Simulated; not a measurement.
Cm+, 95 electrons, occupied as [Rn] 5f(up 3.5, down 3.5) 6d(up 0.5, down 0.5) 7s(up 0.5, down 0.5) (fractional occupations, a model configuration). All-electron calculation, scalar-relativistic Kohn-Sham, BLYP, spin-polarised, spherical densities, finite nucleus; Fermi nuclear charge, rms radius 5.8153 fm. Program: a radial shooting solver on a logarithmic mesh with Libxc functionals.

Unscreened Slater integrals over Kohn-Sham orbitals (hartree). They are taken over the spin-up orbitals.

integral      value
F0(6d,6d)   0.31908
F2(6d,6d)   0.16466
F4(6d,6d)   0.10779
F0(6d,7s)   0.27744
G2(6d,7s)   0.11190
F0(6d,5f)   0.40273
F2(6d,5f)   0.12309
F4(6d,5f)  0.063906
G1(6d,5f)  0.071317
G3(6d,5f)  0.052145
G5(6d,5f)  0.038896
F0(6d,6p)   0.38516
F2(6d,6p)   0.17084
G1(6d,6p)   0.17870
G3(6d,6p)   0.11109
F0(7s,7s)   0.25420
F0(7s,5f)   0.32060
G3(7s,5f)  0.019409
F0(7s,6p)   0.31071
G1(7s,6p)  0.031991
F0(5f,5f)   0.74688
F2(5f,5f)   0.36676
F4(5f,5f)   0.23804
F6(5f,5f)   0.17425
F0(5f,6p)   0.60161
F2(5f,6p)   0.26725
G2(5f,6p)   0.18006
G4(5f,6p)   0.13183
F0(6p,6p)   0.53609
F2(6p,6p)   0.29233

Derived for the open shells (J is the average intra-shell exchange parameter used in DFT+U). 5f: F4/F2 = 0.649, F6/F2 = 0.475, J = (286 F2 + 195 F4 + 250 F6)/6435 = 0.03028 hartree. 6d: Racah B = F2/49 - 5 F4/441 = 0.002138 hartree, C = 35 F4/441 = 0.008555 hartree, C/B = 4.00, F4/F2 = 0.655, J = (F2 + F4)/14 = 0.01946 hartree.

Time and hardware: the run behind this took 0.55 s (wall time) on one thread (processor not recorded).
